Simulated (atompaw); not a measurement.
# Before and after: PAW (atompaw) potential for uranium (U)

```json
{"Element": "uranium (U)", "Generator": "atompaw 4.2.0.5", "Type": "PAW", "Functional": "LDA (PW92)", "Relativity": "scalar-relativistic", "Frozen core": "[Xe] 4f14 5d10", "Valence charge": "14", "Reference configuration": "5f3 6s2 6p6 6d1 7s2 7p0", "Partial waves": "6s (bound): rc 2.35 bohr; 7s (bound): rc 2.15 bohr; 6p (bound): rc 2.30 bohr; 7p (bound, empty): rc 3.00 bohr; 6d (bound): rc 3.00 bohr; 6d channel at 0.2 Ry: rc 3.00 bohr; 5f (bound): rc 2.00 bohr; 5f channel at 0.25 Ry: rc 3.00 bohr", "Local potential": "vpsmatchnc scheme with l = 4 at 0 Ry, radius 2.50 bohr", "Core correction": "smooth core density matched at 1.65 bohr", "Augmentation charge": "sinc compensation charge, radius 2.95 bohr; PAW radius 3.00 bohr; waves and projectors: custom polynom2 7 10 vanderbiltortho"}
```

Change: all radii scaled by about 1.04 (s 2.44, p 2.38, d 3.10, f 2.08 bohr); local potential vpsmatchnc scheme with l = 4 at 0 Ry, radius 2.60 bohr; augmentation sinc compensation charge, radius 3.06 bohr; PAW radius 3.10 bohr; waves and projectors: custom polynom2 7 10 vanderbiltortho; core correction smooth core density matched at 1.70 bohr.

Cutoffs: the cutoffs (Ry, on a coarse ladder) from which the occupation-weighted sum of valence levels, in a spherical-Bessel basis at the reference potential, stays within 10 and 1 mRy of its value at 400 Ry; they do not see the model core or the augmentation charge, which bear on the density cutoff.

What does the change do?

The potential gets softer (25 Ry and 100 Ry → 25 Ry and 80 Ry); both files keep a bound ghost (s). A larger radius leaves more room for a smooth pseudo-wave, so fewer plane waves are needed.

| quantity | base | changed |
| --- | --- | --- |
| cutoff, loose | 25 Ry | 25 Ry |
| cutoff, tight | 100 Ry | 80 Ry |
| loose cutoff by channel (10 mRy a level) | s 12 Ry, p 8 Ry, d 10 Ry, f 21 Ry | s 10 Ry, p 15 Ry, d 8 Ry, f 21 Ry |
| bound ghosts | s | s |
| lowest overlap eigenvalue by channel | s 0.32, p 0.39, d 0.90, f 0.34 | s 0.44, p 0.47, d 0.89, f 0.43 |

 A true bound ghost makes a file unfit for plane-wave use even where its test errors are small: the radial tests pick states by their node count and pass the ghost by. The cutoffs see the waves, projectors and local potential, not the compensation charge or the core.

Two timed runs behind this took 14 s of wall time each, on one thread (processor not recorded).
